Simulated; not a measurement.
A set of 12 reactions (ligand exchange), with CCSD(T)/CBS values in kJ/mol:

```json
{"reaction": "`[SH][Ga]([SH])[SH]` + H–F → `[F][Ga]([SH])[SH]` + H₂S", "ΔE": "10.5"}
{"reaction": "`[SiH3]O[SiH](Cl)O[SiH3]` + CH₃OH → `CO[SiH](Cl)O[SiH3]` + `O[SiH3]`", "ΔE": "18.3"}
{"reaction": "`[SiH3]C1=CN1[SiH3]` + `[OH][GeH3]` → `[SiH3][O][GeH3]` + `[SiH3]C1=CN1`", "ΔE": "-76.3"}
{"reaction": "`F[SiH]([AlH2])[GeH3]` + `BNC` → `B[N](C)[GeH3]` + `F[SiH2][AlH2]`", "ΔE": "18.8"}
{"reaction": "`C[NH][GeH]([F])[F]` + CH₃OH → `C[NH][GeH]([F])[O]C` + H–F", "ΔE": "24.6"}
{"reaction": "`[OH][Ga]([Cl])[O][SiH3]` + `[OH][Ge][OH]` → `[OH][Ge][O][SiH3]` + `[OH][Ga]([OH])[Cl]`", "ΔE": "-8.7"}
{"reaction": "`O=[CH][Al]([OH])[SiH3]` + `[OH][GeH3]` → `[SiH3][O][GeH3]` + `O=[CH][AlH][OH]`", "ΔE": "-94.0"}
{"reaction": "`[SiH3][O][In]([Cl])[Cl]` + `[SiH3][NH][GeH3]` → `[SiH3][N]([SiH3])[GeH3]` + `[OH][In]([Cl])[Cl]`", "ΔE": "39.1"}
{"reaction": "`O[SiH]1[CH2][AlH]1` + HCl → `Cl[SiH]1[CH2][AlH]1` + H₂O", "ΔE": "-16.7"}
{"reaction": "`[NH2][Zn][OH]` + CH₃OH → `C[O][Zn][OH]` + NH₃", "ΔE": "-12.7"}
{"reaction": "`[NH2][Ge][Cl]` + CH₃OH → `C[O][Ge][Cl]` + NH₃", "ΔE": "-24.8"}
{"reaction": "`C#CB(F)F` + `N[SiH3]` → `FB(F)N[SiH3]` + `C#C`", "ΔE": "-74.4"}
```

Isolated molecules relaxed with PBE0-D4/def2-TZVP; ΔE leaves out vibrations. CBS: MP2 limit from def2 TZ/QZ plus the TZ coupled-cluster correction, frozen cores. This one scheme is used for every species. DFT in def2-TZVPP. B3LYP here is the variant with VWN-RPA as its local correlation; programs differ in this. def2 core potentials past Kr. For Ga, Ge, In outer-core shells are correlated without core-valence functions, which leaves a few kJ/mol of doubt a bond. Scalar relativity is left out up to krypton. One conformer a species, not always the lowest.

(1) Give the mean, mean absolute and largest difference (level minus CCSD(T)/CBS, kJ/mol) for: PBE0-D4, B3LYP-D4, ωB97X-V, ωB97M-V, B2PLYP, PBE, r2SCAN, B3LYP, HF/def2-TZVPP, SCS-MP2/def2-TZVPP, CCSD/def2-TZVPP, MP2/def2-QZVPP, HF/CBS(def2), CCSD/CBS(def2). (An estimate is asked.)

The largest T1 diagnostic in the set is 0.017, for `C[O][Zn][OH]` (customary mark 0.02).

CCSD(T)/CBS is a level of theory with its own doubt, and the functionals carry their triple-zeta basis error, so these figures describe this set and don't rank the functionals.

## Answers

(1) Computed: 
| level | mean | mean absolute | largest |
| --- | --- | --- | --- |
| PBE0-D4 | 3.8 | 5.2 | 18.2 |
| B3LYP-D4 | 0.8 | 3.4 | -9.1 |
| ωB97X-V | -0.1 | 3.0 | -14.4 |
| ωB97M-V | -0.1 | 2.8 | -10.2 |
| B2PLYP | 0.1 | 4.1 | -13.9 |
| PBE | 5.3 | 9.1 | 27.9 |
| r2SCAN | 1.9 | 5.0 | 12.2 |
| B3LYP | 1.8 | 5.9 | -18.8 |
| HF/def2-TZVPP | -2.3 | 12.3 | -26.9 |
| SCS-MP2/def2-TZVPP | -2.2 | 4.3 | -13.2 |
| CCSD/def2-TZVPP | -0.7 | 3.4 | -9.1 |
| MP2/def2-QZVPP | -1.4 | 2.8 | -9.7 |
| HF/CBS(def2) | -2.7 | 13.4 | -29.9 |
| CCSD/CBS(def2) | -0.2 | 2.0 | -4.5 |

Wall times of runs on species here (2 to 14 atoms): PBE0-D4/def2-TZVPP single point (41 runs), 0.15 to 11 s each on 2 to 4 threads, plus one NVIDIA H100 GPU for 3 of the runs; B97M-V/def2-TZVPP single point (36 runs), 0.45 to 14 s each on 2 to 4 threads; wB97M-V/def2-TZVPP single point (41 runs), 0.55 to 18 s each on 2 to 4 threads, plus one NVIDIA H100 GPU for 3 of the runs; CCSD(T)/def2-QZVPP single point (9 runs), 0.75 to 87 s each on 2 to 4 threads; PBE0-D4/def2-TZVP relaxation (41 runs), 0.6 s to 2.6 min each on 2 to 4 threads, plus one NVIDIA H100 GPU for 5 of the runs; PBE0-D4/def2-TZVP vibrational analysis (36 runs), 0.8 s to 4 min each on 2 to 4 threads, plus one NVIDIA H100 GPU for one of the runs. They ran on various AMD EPYC, Arm Neoverse and Intel Xeon processors (where recorded). Some hosts and some GPUs were shared, so the times are rough. The program was a development build.
